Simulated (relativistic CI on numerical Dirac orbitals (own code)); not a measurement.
## U66+: q coefficients

Method of calculation: Dirac-Coulomb-Breit CI, KLI orbitals optimised for each configuration, derivatives by finite differences, unscaled Slater integrals, QED left out (own radial code, finite nucleus).

Configurations in the expansion (outside the closed core [Ne]): 3s²3p⁶3d⁸, 3s²3p⁵3d⁹, 3s²3p⁴3d¹⁰, 3s3p⁶3d⁹, 3p⁶3d¹⁰, 3s3p⁵3d¹⁰, 3s²3p⁶3d⁷4s, 3s²3p⁶3d⁷4p. Levels of other configurations are missing.

With x = (α/α₀)² − 1 an excitation energy changes as ω = ω₀ + qx; K = 2q/ω₀ is the relative enhancement. Terms are leading LS components, so labels can repeat.

Lowest level 3s²3p⁶3d⁸ ³F4.

| Level | ω₀ (cm⁻¹) | q (cm⁻¹) | K |
| --- | --- | --- | --- |
| 3s²3p⁶3d⁸ ¹D2 | 99293 | 10800 | 0.218 |
| 3s²3p⁶3d⁸ ¹S0 | 324655 | 36860 | 0.227 |
| 3s²3p⁶3d⁸ ³F3 | 1516036 | 1.592e+06 | 2.1 |
| 3s²3p⁶3d⁸ ³P2 | 1620775 | 1.598e+06 | 1.97 |
| 3s²3p⁶3d⁸ ¹G4 | 1667844 | 1.577e+06 | 1.89 |
| 3s²3p⁶3d⁸ ³P1 | 1682534 | 1.613e+06 | 1.92 |
| 3s²3p⁶3d⁸ ³F2 | 3108733 | 3.186e+06 | 2.05 |
| 3s²3p⁶3d⁸ ³P0 | 3373909 | 3.206e+06 | 1.9 |
| 3s²3p⁵3d⁹ ³F°4 | 5477173 | 1.889e+06 | 0.69 |
| 3s²3p⁵3d⁹ ¹D°2 | 5588524 | 1.906e+06 | 0.682 |
| 3s²3p⁵3d⁹ ³D°3 | 5763091 | 1.919e+06 | 0.666 |
| 3s²3p⁵3d⁹ ¹P°1 | 5881105 | 1.932e+06 | 0.657 |
| 3s²3p⁵3d⁹ ³D°2 | 7158868 | 3.488e+06 | 0.974 |

At this charge energies of transitions that change n are usually good to better than 1 %, and those within a shell (Δn = 0) to a few per cent.
